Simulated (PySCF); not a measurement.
Cl4Zr, charge -1, doublet, at a GFN2-xTB geometry (such geometries of metal compounds can be far from the true shape) (the multiplicity is a formal guess) (core potentials on Zr).

Here is a job for PySCF.
```python
from pyscf import gto, scf, dft

mol = gto.Mole()
mol.atom = '''
    Zr    0.00000000    0.00000000    0.00000000
    Cl    1.86352882   -0.58540177   -1.27374508
    Cl    0.66962024    0.48253642    2.18096969
    Cl   -1.02067932    1.87758363   -0.93314247
    Cl   -1.51246974   -1.77471829    0.02591786
'''
mol.basis = 'def2-svp'
mol.ecp = {'Zr': 'def2-svp'}
mol.charge = -1
mol.spin = 1
mol.verbose = 4
mol.build()

mf = dft.UKS(mol)
mf.xc = 'm062x'
mf = mf.density_fit(auxbasis='def2-universal-jkfit')
mf.kernel()
mf.analyze()
```

### Question
Give the <S^2> at the level DF-M062X/def2-SVP run with PySCF.

### Answer
0.752

### Question
What is the computed nuclear repulsion energy (DF-M062X/def2-SVP)?

### Answer
426.1366 Eh

### Question
Estimate the HOMO energy that DF-M062X/def2-SVP returns for this input.

### Answer
-0.19 eV

### Question
Predict the number of basis functions from DF-M062X/def2-SVP.

### Answer
103

These values belong to the state on which the SCF converged, which isn't shown to be the lowest.
